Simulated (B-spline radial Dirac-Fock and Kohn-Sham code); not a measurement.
Two-hole binding energies of Th⁺

System: the Th⁺ ion, configuration 1s2 2s2 2p6 3s2 3p6 3d10 4s2 4p6 4d10 4f14 5s2 5p6 5d10 6s2 6p6 6d1 7s2, inside a Watson sphere of charge -1 and radius 2.4 Å (a model of the Madelung potential; inside it an electron's potential energy is raised by 6.0 eV).

Method: ΔSCF Dirac-Fock with Breit, self-energy and vacuum polarisation, finite nucleus, configuration average. Computed with a B-spline atomic structure program. U is the two-hole binding energy less the two single-hole energies, the effective repulsion of the holes after relaxation. Each two-hole energy is an average over J within one jj subconfiguration.

```tsv
holes	E(a) (eV)	E(b) (eV)	E(ab) (eV)	U (eV)
1s⁻¹ 2p1/2⁻¹	109653.8	19704.1	129953.1	595.2
1s⁻¹ 2p3/2⁻¹	109653.8	16311.6	126400.6	435.3
1s⁻¹ 3p1/2⁻¹	109653.8	4849.2	?	?
1s⁻¹ 3p3/2⁻¹	109653.8	4065.1	113861.2	142.3
1s⁻¹ 3d5/2⁻¹	109653.8	3345.9	113128.8	129.2
2s⁻²	20489.2	20489.2	41285.9	307.6
2s⁻¹ 2p3/2⁻¹	20489.2	16311.6	37064.8	264.0
2s⁻¹ 3p3/2⁻¹	20489.2	4065.1	24671.6	117.3
2s⁻¹ 3d5/2⁻¹	20489.2	3345.9	23961.7	126.6
2p1/2⁻¹ 3d5/2⁻¹	19704.1	3345.9	23180.3	130.3
2p3/2⁻¹ 3d3/2⁻¹	16311.6	3504.5	19951.4	135.3
4d5/2⁻²	692.7	692.7	1422.2	36.9
4f5/2⁻²	356.2	356.2	750.3	37.9
4f5/2⁻¹ 4f7/2⁻¹	356.2	347.0	742.0	38.8
```

Q: Give the missing two-hole energy and U.

A: E(ab) = 114683.7 eV and U = 180.7 eV.
